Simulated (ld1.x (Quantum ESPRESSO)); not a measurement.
Plane-wave convergence, RRKJ potential for Nb

```
Element                 : niobium
Generator               : ld1.x (Quantum ESPRESSO) 7.5
Type                    : norm-conserving RRKJ (Kleinman–Bylander form)
Functional              : LDA (PZ)
Relativity              : scalar-relativistic
Frozen core             : [Ar] 3d10
Valence charge          : 13
Reference configuration : 4s2 4p6 4d4 5s0.75 5p0.25
Partial waves           : 4p (bound): rc 2.00 bohr; 4d (bound): rc 2.25 bohr; 4s (bound): rc 1.25 bohr
Local potential         : the s channel
Core correction         : a·sin(br)/r model core inside 1.20 bohr
rho0                    : 0.02
```

Occupied shells without a wave of their own: 5p, 5s. They enter only through the test configuration that unscreens the potential, and ld1.x also counts them in the model core charge.

The pseudo-atom Hamiltonian at the reference potential is diagonalised in spherical Bessel functions j_l(qr) that vanish at 20 bohr, with q² up to the cutoff. All-electron valence levels (Ry): 4p -2.5678, 5p -0.1043, 4d -0.2579, 4s -4.3207, 5s -0.3252.

Task: How do the lowest levels (Ry) of each channel move with the cutoff, and are there ghosts?

Result:

```
cutoff (Ry)     p #1     p #2    p #3     d #1    d #2     s #1     s #2    f #1  Σ f·Δε (mRy)
          8  -2.1257  -0.0772  0.0445  -0.0484  0.0544  -3.6095  -0.2644  0.0920        4970.2
         12  -2.4522  -0.0957  0.0385  -0.1400  0.0452  -3.7219  -0.2698  0.0920        2410.8
         21  -2.5656  -0.1057  0.0357  -0.2471  0.0408  -4.1051  -0.3036  0.0920         507.7
         30  -2.5677  -0.1069  0.0353  -0.2576  0.0405  -4.2556  -0.3214  0.0920         138.9
         40  -2.5678  -0.1077  0.0351  -0.2579  0.0405  -4.2903  -0.3273  0.0920          63.3
         50  -2.5678  -0.1084  0.0348  -0.2579  0.0405  -4.2921  -0.3275  0.0920          59.5
         70  -2.5678  -0.1086  0.0348  -0.2579  0.0405  -4.3097  -0.3287  0.0920          23.1
         90  -2.5678  -0.1088  0.0347  -0.2579  0.0405  -4.3187  -0.3297  0.0920           4.2
        110  -2.5678  -0.1091  0.0346  -0.2579  0.0405  -4.3196  -0.3298  0.0920           2.4
        160  -2.5678  -0.1091  0.0346  -0.2579  0.0405  -4.3205  -0.3299  0.0920           0.4
        200  -2.5678  -0.1091  0.0346  -0.2579  0.0405  -4.3207  -0.3299  0.0920           0.1
        400  -2.5678  -0.1091  0.0346  -0.2579  0.0405  -4.3207  -0.3299  0.0920           0.0
```

Result: no extra level below or beside the all-electron valence levels (p, d, s, f tested); 10 mRy is reached at 90 Ry and 1 mRy at 160 Ry.

ld1.x takes every shell without a wave as core, so the model core holds the 5p, 5s electrons as well and exchange and correlation see them twice. This cancels in the reference configuration, but the file is broken for other ones, and its errors say nothing about a proper core correction. Its largest configuration-test error is -693 meV.

Run time: the run behind this needed 1.8 s (wall time) on one thread (processor not recorded).
